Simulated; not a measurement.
All-electron atom: Fm III in [Rn] 5f12 (the NIST ground configuration).

Method: scalar-relativistic Kohn-Sham, PBE, spin-unpolarised, spherical densities, finite nucleus; Fermi nuclear charge, rms radius 5.89 fm (estimated from 0.836 A^(1/3) + 0.57 fm); computed with a radial shooting solver on a logarithmic mesh with Libxc functionals.

Energy parts (hartree):
part                       energy
total                 -34692.0255
kinetic                42385.9040
electron-nucleus      -89239.6783
Hartree                12711.8268
exchange-correlation    -550.0780

Orbitals (lengths in bohr, moments of r in powers of bohr):
orbital,occ.,eigenvalue (hartree),<r^4>
1s,2,-5239.499,1.239e-07
2s,2,-1012.909,0.00001623
2p,6,-814.3891,0.00001624
3s,2,-262.7498,0.0005708
3p,6,-208.6706,0.0007308
3d,10,-167.6201,0.0005718
4s,2,-70.42089,0.01106
4p,6,-52.81574,0.01609
4d,10,-37.17441,0.01976
4f,14,-21.35575,0.02007
5s,2,-16.55222,0.1799
5p,6,-10.90836,0.3065
5d,10,-5.55742,0.5926
5f,12,-0.72401,5.250
6s,2,-2.74130,4.456
6p,6,-1.45688,12.54

The highest occupied level is 5f at -19.701 eV. The density falls to 0.001 e/bohr^3 at r = 3.50 bohr. Summed over all electrons, <r^2> = 52.60 bohr^2, which gives a Langevin (diamagnetic) susceptibility term of -41.7 x 10^-6 cm^3/mol. The electron density at the nucleus is 1.368e+07 e/bohr^3 (large components only). For comparison, the ionisation energy in NIST's Atomic Spectra Database is 23.2 eV (semi-empirical). In exact Kohn-Sham theory the highest level is minus the ionisation energy, but local and semilocal functionals leave it too shallow, through self-interaction and a potential that decays too fast; potentials with the right tail come closer.

Beside tabulated values, note that spin-unpolarised runs miss the spin-polarisation part of the exchange energy of open shells, and scalar-relativistic runs lack spin-orbit coupling.

Timing: the calculation behind this took 0.24 s of wall time on one thread (processor not recorded).
